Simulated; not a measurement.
Species: Si7+. Configuration: [He] 2s2 2p3 (the NIST ground configuration).

All-electron calculation, scalar-relativistic Kohn-Sham, r2SCAN, spin-unpolarised, spherical densities, finite nucleus; meta-GGA in the generalised Kohn-Sham scheme; Fermi nuclear charge, rms radius 3.1224 fm. Program: a radial shooting solver on a logarithmic mesh with Libxc functionals.

Energy parts (hartree):
| part | energy |
|---|---|
| total | -262.89707 |
| kinetic | 263.80016 |
| electron-nucleus | -577.63609 |
| Hartree | 66.24064 |
| exchange-correlation | -15.30178 |

Orbitals (lengths in bohr, moments of r in powers of bohr; <r^-3> diverges for s and p1/2):
orbital  occ.  eigenvalue (hartree)  <1/r>     <r>      <r^4>  <r^-3>
1s          2             -74.17702  13.67  0.1109  0.0007088       -
2s          2             -11.66197  2.840  0.5171     0.1709       -
2p          3             -10.16105  2.749  0.4664     0.1417   61.82
3s          0              -3.81362  1.034   1.391      7.191       -

The highest occupied level is 2p at -276.50 eV. Summed over all electrons, <r^2> = 1.462 bohr^2, which gives a Langevin (diamagnetic) susceptibility term of -1.16 x 10^-6 cm^3/mol. The electron density at the nucleus is 1933 e/bohr^3 (large components only). The density falls to 0.001 e/bohr^3 at r = 1.50 bohr. For comparison, the ionisation energy in NIST's Atomic Spectra Database is 303.59 eV (semi-empirical). In exact Kohn-Sham theory the highest level is minus the ionisation energy, but local and semilocal functionals leave it too shallow, through self-interaction and a potential that decays too fast; potentials with the right tail come closer.

Beside tabulated values, note that spin-unpolarised runs miss the spin-polarisation part of the exchange energy of open shells.

Cost: the run behind this took 0.06 s on one thread (processor not recorded).
